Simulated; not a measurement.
Ideal-gas functions of CH4AlBO, SMILES `C[B]1[O][AlH]1` at 800 K and 1 bar, from a frequency run at PBE0-D4/def2-TZVP.

Molar mass 69.84 g/mol, point group Cs (symmetry number 1), electronic degeneracy 1, moments of inertia 24.228, 140.462, 161.597 u Å². Harmonic wavenumbers (cm⁻¹, unscaled): 76, 241, 256, 391, 407, 534, 614, 829, 837, 991, 1300, 1429, 1438, 1479, 1914, 3040, 3122, 3126.

Use S(trans) = R[1.5 ln M + 2.5 ln T − 1.1517]; rotational temperatures θ = 24.2544 K / I; S(rot) = R[ln(√π/σ · √(T³/θAθBθC)) + 1.5]; for each mode x = 1.438777 ν̃/T, S = R[x/(eˣ − 1) − ln(1 − e⁻ˣ)] and H = RT x/(eˣ − 1); 1 cm⁻¹ = 0.0119627 kJ/mol; R = 8.31446 J/(mol·K).

Problem. By hand: the entropy, in J/(mol·K).

Solution. Translation 182.3. Rotation: θ = 1.0011, 0.1727, 0.1501 K, giving 115.8. Vibration, mode by mode: 24.87, 15.33, 14.84, 11.41, 11.09, 8.96, 7.90, 5.72, 5.66, 4.53, 2.92, 2.43, 2.40, 2.27, 1.22, 0.23, 0.20, 0.20, in all 122.2. Electronic 0.0. Sum 420.3 J/(mol·K).

Problem. By hand: H − E and G − E in kJ/mol, counted from the electronic energy.

Solution. Zero-point energy ½ × 22024 × 0.0119627 = 131.7; thermal vibration 48.6; translation, rotation and pV give 4 RT = 26.6. H − E = 206.9 kJ/mol, and G − E = 206.9 − 800 × 420.3/1000 = -129.3 kJ/mol.

Vibration gives 29 % of the entropy, 24.9 J/(mol·K) of it from the mode under 150 cm⁻¹: soft modes count most, and the harmonic formula is weakest for them.

Wall-clock times of runs on this molecule (8 atoms): PBE0-D4/def2-TZVP relaxation, 42 s; PBE0-D4/def2-TZVP vibrational analysis, 92 s. They ran on 2 threads of Arm Neoverse V1. The hosts were shared with other jobs. The program was a development build.
